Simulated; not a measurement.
The input:
Input:
```yaml
crystal:
  periodic: [false, false, false]
  atoms:
    - {symbol: N, position_ang: [-0.00088861, 0.00220129, 0.11002386]}
    - {symbol: H, position_ang: [0.01587655, 0.93846578, -0.27548989]}
    - {symbol: H, position_ang: [0.81249024, -0.48875726, -0.24050098]}
    - {symbol: H, position_ang: [-0.82214652, -0.46511757, -0.25417613]}
basis:
  gaussian:
    orbitals: pc-2.json
hamiltonian:
  xc: pbe
```
The basis file holds pc-2 in the JSON format of the Basis Set Exchange.

Q: What does this run give for the number of basis functions, total energy?

A: 
The number of basis functions is 72 and the total energy is -56.5133 Eh.
